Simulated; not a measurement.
Cost and result up the ladder for BeMe(CN) (C2H3BeN) (7 atoms). The state is a singlet with charge 0. Geometry: r2SCAN-D4/def2-TZVP.

| atom | x (Å) | y (Å) | z (Å) |
| --- | --- | --- | --- |
| Be1 | -0.070 | -0.451 | 0.164 |
| C2 | 0.162 | 1.098 | -0.394 |
| H3 | -0.740 | 1.713 | -0.304 |
| H4 | 0.450 | 1.115 | -1.451 |
| H5 | 0.954 | 1.619 | 0.155 |
| C6 | -0.296 | -2.008 | 0.721 |
| N7 | -0.460 | -3.086 | 1.109 |

The program on 4 threads of Arm Neoverse V1 on a shared host. Times are rough, and most runs start from the orbitals of an earlier one. PBE0-D4/def2-TZVP serves as the yardstick here, not as an exact answer. Differences are given only for rows in sets of like size (and for xTB, whose basis is part of the method), since another set adds its own error. Binding counts from free atoms at the same level (Be singlet, C triplet, H doublet, N quartet; other spins of the atoms weren't run), without zero-point energy or a counterpoise term.

B3LYP takes the VWN-RPA correlation. HSE06 is defined as in plane-wave codes, on full-range PBE exchange. Correlated methods freeze 3 core orbitals.

Correlated methods converge slowly with the basis.

```tsv
level	functions	wall time	binding energy per atom (eV)	difference from PBE0-D4/def2-TZVP (eV)
HF/6-31G	42	0.15 s	2.82	–
PBE0-D4/def2-SVP	66	0.35 s	4.25	–
PBE-D4/def2-SVP	66	0.4 s	4.36	–
MP2/def2-TZVP	130	0.45 s	4.15	-0.07
PBE-D4/def2-TZVP	130	0.6 s	4.34	0.11
revPBE-D4/def2-TZVP	130	0.6 s	4.22	0.00
PBE0-D4/def2-TZVP	130	0.7 s	4.22	0.00
B3LYP-D4/def2-TZVP	130	0.75 s	4.23	0.01
HSE06-D4/def2-TZVP	130	0.8 s	4.23	0.00
PBE-D4/def2-TZVPD	160	0.85 s	4.34	0.12
r2SCAN-D4/def2-TZVP	130	1.2 s	4.21	-0.01
r2SCAN-D4/def2-TZVPD	160	1.5 s	4.22	-0.01
CCSD(T)/def2-TZVPP	154	10 s	4.05	-0.17
CCSD(T)/def2-TZVPD	160	12 s	4.02	-0.20
```
